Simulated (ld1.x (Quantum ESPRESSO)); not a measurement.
Ra: TM pseudisation with LDA (PZ), scalar-relativistic reference atom.

- Element: radium
- Generator: ld1.x (Quantum ESPRESSO) 7.5
- Type: norm-conserving Troullier–Martins (Kleinman–Bylander form)
- Functional: LDA (PZ)
- Relativity: scalar-relativistic
- Frozen core: [Rn]
- Valence charge: 2
- Reference configuration: 6d0 7s0.5 7p0 (charge +1.5)
- Partial waves: 7s (bound): rc 3.60 bohr; 7p (bound, empty): rc 4.20 bohr; 6d (bound, empty): rc 3.95 bohr
- Local potential: the d channel
- Core correction: none

- Cutoffs needed: 6 Ry and 6 Ry (the cutoffs (Ry, on a coarse ladder) from which the occupation-weighted sum of valence levels, in a spherical-Bessel basis at the reference potential, stays within 10 and 1 mRy of its value at 400 Ry)
- Ghost test: ghost states, extra bound levels that the all-electron valence spectrum of the same l lacks: s at -13.4 eV, p at -4.6 eV; a true bound ghost makes a file unfit for plane-wave use (spherical-Bessel basis up to 400 Ry, 20 bohr box)
- Largest excitation error: +364 meV (all-electron minus pseudo) for 6d1 7s1 7p0, out of 7 test configurations

The run behind this took 2.3 s on one thread (processor not recorded).
